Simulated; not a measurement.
All-electron atom: neutral hassium in [Rn] 5f14 6d6 7s2.

Calculated with a radial shooting solver on a logarithmic mesh with Libxc functionals: scalar-relativistic Kohn-Sham, PBE, spin-unpolarised, spherical densities, point nucleus.

Energy parts (hartree):
| part | energy |
|---|---|
| total | -42624.9658 |
| kinetic | 55473.8040 |
| electron-nucleus | -112803.2059 |
| Hartree | 15342.1732 |
| exchange-correlation | -637.7371 |

Orbitals (lengths in bohr, moments of r in powers of bohr; r(max) is where P^2 peaks):
orbital	occ.	eigenvalue (hartree)	<r^2>	r(max)
1s	2	-6437.076	0.0001580	0.005744
2s	2	-1287.326	0.002312	0.03662
2p	6	-985.7071	0.002341	0.03347
3s	2	-341.1016	0.01500	0.1055
3p	6	-260.3287	0.01764	0.1133
3d	10	-208.6509	0.01498	0.09361
4s	2	-95.19275	0.06728	0.2340
4p	6	-69.08040	0.08398	0.2598
4d	10	-49.39384	0.09056	0.2624
4f	14	-30.55517	0.08289	0.2220
5s	2	-23.60161	0.2641	0.4692
5p	6	-15.04075	0.3521	0.5348
5d	10	-8.01624	0.4597	0.5904
6s	2	-3.88002	1.163	0.9494
6p	6	-1.73077	1.882	1.160
5f	14	-1.57596	0.7557	0.6696
7s	2	-0.28579	8.720	2.340
6d	6	-0.18824	5.224	1.595

The highest occupied level is 6d at -5.122 eV. The density falls to 0.001 e/bohr^3 at r = 4.62 bohr.

Time and hardware: the calculation behind this took 0.29 s of wall time on one thread (processor not recorded).
